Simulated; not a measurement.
Reactions of `N[SiH2][GeH3]`.

Gas-phase electronic energies from the program, PBE0-D4/def2-TZVP geometries. CBS: MP2 limit from def2 TZ/QZ plus the TZ coupled-cluster correction, frozen cores. This one scheme is used for every species. Functionals use def2-TZVPP. For Ge outer-core shells are correlated without core-valence functions, which leaves a few kJ/mol of doubt a bond. Scalar relativity is left out up to krypton. One conformer a species, not always the lowest.

```csv
reaction,r2SCAN-D4 (kJ/mol),MP2/CBS(def2) (kJ/mol),HF/CBS(def2) (kJ/mol),ωB97M-V (kJ/mol),CCSD(T)/CBS(def2) (kJ/mol)
`N[SiH2][GeH3]` + `CO[SiH3]` → `CO[SiH2][SiH2]N` + GeH₄,20,28,28,23,24
`N[SiH2][GeH3]` + H₂ → `[SiH3][GeH3]` + NH₃,18,25,5,18,17
`N[SiH2][GeH3]` + NH₃ → `N[SiH2]N` + GeH₄,-49,-54,-71,-55,-50
`N[SiH2][GeH3]` + HCl → `Cl[SiH2][GeH3]` + NH₃,-55,-56,-53,-53,-53
`N[SiH2][GeH3]` + `N[SiH2]S` → `N[SiH2]S[SiH2]N` + GeH₄,-73,-79,-66,-75,-71
`N[SiH2][GeH3]` + NH₃ → `[NH2][GeH3]` + `N[SiH3]`,23,16,-3,17,19
```

Largest T1 diagnostic: 0.012, for `[SiH3][GeH3]`.

Wall times of runs on species here: PBE0-D4/def2-TZVP vibrational analysis (12 runs), 0.15 s to 2.7 min each. They ran on 2 to 4 threads of various AMD EPYC and Arm Neoverse processors (where recorded). Some shared hosts; development build.
